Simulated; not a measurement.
Start from `CSB(C)O` and change one atom or group to get `CSBO`.

PBE0-D4/def2-TZVP geometries, multiplicity 1. Each molecule was computed in one conformer, which needn't be the lowest.

```tsv
property	`CSB(C)O`
HOMO energy (ωB97M-V/def2-TZVPP) / eV	-9.25
size of the dipole moment (PBE/def2-TZVPP) / D	1.16
LUMO energy (ωB97M-V/def2-TZVPP) / eV	2.17
LUMO energy (PBE0/def2-TZVPP) / eV	0.52
HOMO energy (PBE0/def2-TZVPP) / eV	-7.06
HOMO–LUMO gap (PBE/def2-TZVPP) / eV	5.42
```

(1) What does the change do to each property? (An estimate is asked.)

Results:

(1) Computed: 
```tsv
property	`CSBO`	shift
HOMO energy (ωB97M-V/def2-TZVPP) / eV	-9.28	-0.03
size of the dipole moment (PBE/def2-TZVPP) / D	2.04	0.88
LUMO energy (ωB97M-V/def2-TZVPP) / eV	1.97	-0.20
LUMO energy (PBE0/def2-TZVPP) / eV	0.07	-0.45
HOMO energy (PBE0/def2-TZVPP) / eV	-7.12	-0.06
HOMO–LUMO gap (PBE/def2-TZVPP) / eV	5.07	-0.35
```

With PBE0 the HOMO falls by 0.06 eV and the LUMO falls by 0.45 eV, so the gap narrows by about 0.39 eV. PBE moves the HOMO by -0.08 eV and ωB97M-V by -0.03 eV. The zero-point energy changes by -74.5 kJ/mol with -9 modes. Dipoles are sizes alone; their direction can turn.

Positive LUMOs are unbound, so they and the gaps depend on the basis.

Wall-clock times of runs on species here (9 to 12 atoms): PBE0-D4/def2-TZVPP single point (2 runs), 2.4 to 3.4 s each; PBE0-D4/def2-TZVP vibrational analysis (2 runs), 1.7 to 3.2 min each. They ran on 2 to 4 threads of Arm Neoverse V1 or Arm Neoverse V2 (where recorded). Some hosts were shared, and the program was a development build.
